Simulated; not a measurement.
The numbers below are computed, except where a source is named.
Species: the hassium ion Hs2+. Configuration: [Hg] 5f14 6p5 6d5 7s1 7d1 (not the ground configuration). Level of theory: scalar-relativistic Kohn-Sham, PBEsol, spin-polarised, spherical densities, finite nucleus; open shells are filled with parallel spins first (spin-orbit coupling, left out, can overturn this in heavy ions); Fermi nuclear charge, rms radius 5.97 fm (estimated from 0.836 A^(1/3) + 0.57 fm) (a radial shooting solver on a logarithmic mesh with Libxc functionals).

Radial electron density D(r) = 4 pi r^2 rho(r):

```
   r/bohr * D(r) (the largest magnitude, 223, reaches the edge; | marks zero)
 0.001733 |                      *
 0.002406 |                            *
  0.00334 |                                   *
 0.004674 |                                       *
 0.006488 |                                        *
 0.009007 |                                     *
   0.0125 |                                  *
   0.0175 |                                     *
  0.02429 |                                                *
  0.03372 |                                                      *
   0.0468 |                                               *
  0.06549 |                                            *
  0.09092 |                                                     *
   0.1262 |                                            *
   0.1752 |                                    *
   0.2452 |                                        *
   0.3403 |                     *
   0.4725 |               *
   0.6559 |             *
   0.9105 |       *
    1.274 |   *
    1.769 | *
    2.455 |*
    3.408 *
    4.769 *
    6.621 *
    9.191 *
    12.76 *
```

D(r) has 5 maxima, at r = 0.00585, 0.0329, 0.0954, 0.226, 0.524 bohr, and minima at 0.0131, 0.0586, 0.163, 0.436 bohr, inside which lie 1.79, 10.57, 30.22, 62.84 electrons.

Cost: the calculation behind this took 0.54 s of wall time on one thread (processor not recorded).
